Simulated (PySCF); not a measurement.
Structure problem from calculated spectra and properties.

Formula: C7H14Ge.

| Item | Value |
| --- | --- |
| Dipole | 0.51 D [B3LYP/def2-SVPD] |
| 1H NMR | chemical shifts (computed TMS as zero) by class: 6.05 (1 H), 5.28 (1 H), 5.15 (1 H), 4.75 (1 H), 2.38 (1 H), 1.96 (2 H), 1.44 (2 H), 1.11 (2 H), 1.08 (3 H) ppm [GIAO PBE0/pcSseg-1] |
| NMR, other nuclei | isotropic shieldings of nuclei other than C and H, by class: 1401 (1 Ge) ppm [GIAO PBE0/pcSseg-1] |
| Polarisability | 117.5 au [B3LYP/def2-SVPD] |
| 13C NMR | chemical shifts (computed TMS as zero) by class: 143.3 (1 C), 120.4 (1 C), 34.0 (1 C), 27.7 (1 C), 26.1 (2 C), 23.2 (1 C) ppm [GIAO PBE0/pcSseg-1] |
| Rotational structure | rotational constants A, B, C: 2.791, 0.849, 0.743 GHz [PBE0-D3(BJ)/def2-SVP] |
| Valence photoelectron | vertical ionisation energy: 8.54 eV [ΔSCF B3LYP/def2-SVPD] |
| UV, first state | lowest singlet excitation: 6.18 eV (201 nm, f = 0.277) [TDDFT B3LYP/def2-SVPD] |
| Triplet | lowest triplet excitation (Tamm–Dancoff): 4.18 eV [TDA B3LYP/def2-SVPD] |

Gas-phase values; electronic properties from PySCF, density fitting. Levels stand in brackets. Geometry: PBE0-D3(BJ)/def2-SVP, one conformer, isolated molecule. Relativistic effects, spin–orbit coupling among them, are left out although an element past zinc is present. Each NMR value is the plain mean over a class of atoms that symmetry, rotation or inversion makes alike.

Question: Propose a structure and show how it fits.

Answer: Numbering: `[CH2:1]=[CH:2][CH2:3][Ge@H:4]1[CH2:5][C@H:6]([CH3:7])[CH2:8]1`. 7 carbons fall into 6 classes; from least to most shielded: alkene CH carbon [C2] (143.3 ppm), terminal =CH2 carbon [C1] (120.4 ppm), four-membered-ring carbon [C6] (34.0 ppm), methyl carbon [C7] (27.7 ppm), ring sp3 carbon bound to germanium [C5/C8] (26.1 ppm, 2 C), chain sp3 carbon bound to germanium [C3] (23.2 ppm). Hydrogen classes from least to most shielded: 1 H on an alkene CH carbon, C2 (6.05 ppm), 1 H on a terminal =CH2 carbon, C1 (5.28 ppm), 1 H on a terminal =CH2 carbon, C1 (5.15 ppm), 1 H on a germanium bonded to 3 C and H, Ge4 (4.75 ppm), 1 H on a four-membered-ring carbon, C6 (2.38 ppm), 2 H on an sp3 carbon bound to germanium, C3 (1.96 ppm), 2 H on 2 like atoms (sp3 carbon bound to germanium), C5/C8 (1.44 ppm), 2 H on 2 like atoms (sp3 carbon bound to germanium), C5/C8 (1.11 ppm), 3 H on a methyl carbon, C7 (1.08 ppm). The other shieldings belong to: 1401 ppm, germanium bonded to 3 C and H [Ge4]. The first electron is taken from the HOMO, whose largest Löwdin shares are 0.30 on the terminal =CH2 carbon, 0.23 on the alkene CH carbon, 0.14 on an sp3 carbon bound to germanium and 0.09 on the germanium bonded to 3 C and H. The optimised geometry has point group C1 and is an asymmetric top. Structure: `C=C[CH2][Ge@H]1[CH2][C@H](C)[CH2]1`. Computed isomers that give other values at the same levels: `C=C(C)[C@@H]1C[CH2][GeH2][CH2]1` (13C chemical shifts (computed TMS as zero) by class: 158.2 (1 C), 118.3 (1 C), 53.8 (1 C), 35.7 (1 C), 17.8 (1 C), 16.0 (1 C), 11.0 (1 C) ppm); `C=C(C)[C@H]1CC[CH2][GeH2]1` (13C chemical shifts (computed TMS as zero) by class: 154.7 (1 C), 115.9 (1 C), 41.1 (1 C), 35.9 (1 C), 31.0 (1 C), 21.7 (1 C), 12.6 (1 C) ppm); `C[CH](C)[GeH]1[CH2]C=C[CH2]1` (13C chemical shifts (computed TMS as zero) by class: 141.3 (2 C), 19.2 (2 C), 16.9 (1 C), 15.1 (2 C) ppm). The assignments are read from this structure; whether some other isomer fits the data as well wasn't checked. NMR values of atoms bound to Ge lack the spin–orbit term that these neighbours bring.

Shape of the structure used: `[CH2:1]=[CH:2][CH2:3][Ge@H:4]1[CH2:5][C@H:6]([CH3:7])[CH2:8]1`: C1–C2–C3–Ge4 100°, C2–C3–Ge4–C5 -161°.

Wall-clock times with 22 atoms in the input: PBE0/pcSseg-1 NMR shielding (4 runs), 83 s to 2 min each; PBE0-D3(BJ)/def2-SVP geometry optimisation, 7.5 min; TDDFT B3LYP/def2-SVPD, 16 min. They ran on one thread of Arm Neoverse N1 (where recorded). The times give a sense of scale, and aren't a controlled comparison. Some hosts were shared, so the times are rough.
